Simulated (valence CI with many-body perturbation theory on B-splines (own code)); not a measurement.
Hyperfine factors and g values of Og LXXXVII

Calculated by relativistic CI+MBPT: four valence electrons over a frozen Dirac-Fock core [Ar] 3d10, radial functions for each j: 11 s, 11 p, 9 d, 7 f, 5 g, 2 h, 1 i, with the one-electron correlation potential Σ1, the two-electron term Σ2, the three-electron term Σ3, Breit, model QED; selected CI, second order for the rest (own B-spline code, finite nucleus).

The last digits are not significant, and no measured levels were compared; by estimate large intervals hold to a few tenths of a per cent, small ones and those within an open d or f shell to about a per cent. The list stops below the first excitations out of the core. The start configuration was taken from a lighter ion of the sequence.

A/g_I is the dipole constant over the nuclear g factor μ/I (μ in nuclear magnetons, uniformly magnetised nucleus), B/Q the quadrupole constant per barn. Both hold the static response of the core; the bare values leave it out. Large factors of s and p1/2 electrons are usually good to 5 to 10 %; those of open d and f shells near neutrality can be off by tens of per cent, and small factors of p3/2, d and f electrons come from cancelling terms and can be off by a factor of two or in sign, in half-filled shells by more. B is blank for J = 1/2, where it vanishes, and for nearly pure S terms. Energies count from the lowest level. Levels with J = 0 are left out.

Levels are named by their leading jj configuration (3d3/2^4 stands for four electrons in 3d with j = 3/2), which in mixed levels can hold well under half, so a name can repeat and another be missing. Letters in brackets count levels of one name in rising energy.

| Level | E (eV) | g | A/g_I (MHz) | A/g_I bare | B/Q (MHz/b) | B/Q bare |
| --- | --- | --- | --- | --- | --- | --- |
| (4s^2 4p1/2 4p3/2) J=1 | 1310.5 | 1.486 | -3540000 | -3470000 | 469000 | 459000 |
| (4s^2 4p1/2 4p3/2) J=2 | 1317.4 | 1.150 | 4270000 | 4170000 | 912000 | 892000 |
| (4s 4p1/2^2 4p3/2) J=2 | 1532.7 | 1.490 | 8440000 | 8230000 | 917000 | 898000 |
| (4s 4p1/2^2 4p3/2) J=1 | 1558.3 | 1.126 | -7540000 | -7370000 | 493000 | 482000 |
| (4s^2 4p1/2 4d3/2) J=2 | 1629.3 | 0.747 | 4150000 | 4060000 | 197000 | 194000 |
| (4s^2 4p1/2 4d3/2) J=1 | 1666.5 | 0.834 | -3910000 | -3820000 | 98900 | 97400 |
| (4s 4p1/2^2 4d3/2) J=1 | 1854.1 | 0.474 | -7950000 | -7750000 | 90500 | 89200 |
| (4s 4p1/2^2 4d3/2) J=2 | 1862.4 | 1.094 | 8310000 | 8110000 | 179000 | 177000 |
| (4s^2 4p1/2 4d5/2) J=2 | 1869.3 | 1.276 | -2540000 | -2480000 | 124000 | 120000 |
| (4s^2 4p1/2 4d5/2) J=3 | 1872.2 | 1.095 | 2720000 | 2660000 | 139000 | 134000 |
| (4s 4p1/2^2 4d5/2) J=3 | 2089.4 | 1.321 | 5450000 | 5330000 | 136000 | 132000 |
| (4s 4p1/2^2 4d5/2) J=2 | 2104.6 | 1.041 | -5340000 | -5210000 | 112000 | 108000 |
| (4s^2 4p1/2 4f5/2) J=3 | 2199.5 | 0.808 | 2700000 | 2640000 | 53000 | 46300 |
| (4s^2 4p1/2 4f5/2) J=2 | 2213.6 | 0.875 | -2630000 | -2560000 | 30300 | 25300 |
| (4s^2 4p1/2 4f7/2) J=3 | 2279.7 | 1.190 | -1900000 | -1860000 | 40900 | 30600 |
| (4s^2 4p1/2 4f7/2) J=4 | 2280.9 | 1.068 | 2020000 | 1980000 | 38400 | 26900 |
| (4s 4p1/2^2 4f5/2) J=2 | 2425.0 | 0.647 | -5410000 | -5270000 | 21900 | 17000 |
| (4s 4p1/2^2 4f5/2) J=3 | 2428.9 | 1.041 | 5450000 | 5320000 | 30000 | 23900 |
| (4s 4p1/2^2 4f7/2) J=4 | 2501.5 | 1.238 | 4120000 | 4020000 | 22100 | 10900 |
| (4s 4p1/2^2 4f7/2) J=3 | 2509.6 | 1.013 | -4020000 | -3920000 | 20400 | 10400 |
| (4s^2 4p3/2^2) J=2 | 2635.2 | 1.315 | 367000 | 353000 | 30700 | 30100 |
| (4s 4p1/2 4p3/2^2) J=2 [a] | 2831.7 | 1.544 | 4230000 | 4120000 | 86300 | 84500 |
| (4s 4p1/2 4p3/2^2) J=3 | 2850.3 | 1.313 | 8310000 | 8110000 | 11500 | 11500 |
| (4s 4p1/2 4p3/2^2) J=1 [a] | 2876.1 | 1.303 | 4650000 | 4530000 | -627000 | -613000 |
| (4s 4p1/2 4p3/2^2) J=2 [b] | 2876.5 | 1.084 | 648000 | 626000 | -44000 | -43200 |
| (4s 4p1/2 4p3/2^2) J=1 [b] | 2879.7 | 1.320 | 7970000 | 7780000 | 545000 | 533000 |
| (4s^2 4p3/2 4d3/2) J=2 | 2970.9 | 1.046 | 178000 | 173000 | -16800 | -16400 |
| (4s^2 4p3/2 4d3/2) J=3 | 2973.9 | 1.059 | 334000 | 325000 | 1100000 | 1080000 |
| (4s^2 4p3/2 4d3/2) J=1 | 2975.4 | 1.071 | 380000 | 370000 | -448000 | -439000 |
| (4p1/2^2 4p3/2^2) J=2 | 3098.3 | 1.303 | 587000 | 561000 | 31500 | 30900 |
| (4s 4p1/2 4p3/2 4d3/2) J=1 [a] | 3146.2 | 1.084 | 2630000 | 2560000 | -430000 | -422000 |
| (4s 4p1/2 4p3/2 4d3/2) J=2 [a] | 3147.0 | 1.051 | 2250000 | 2190000 | -120000 | -117000 |
| (4s 4p1/2 4p3/2 4d3/2) J=3 [a] | 3152.8 | 1.100 | 4700000 | 4590000 | 444000 | 435000 |
| (4s 4p1/2 4p3/2 4d3/2) J=4 | 3169.7 | 1.127 | 6300000 | 6140000 | 1040000 | 1020000 |

The run behind this needed 3.7 min on one thread of Arm Neoverse V2. The host was shared with other jobs.
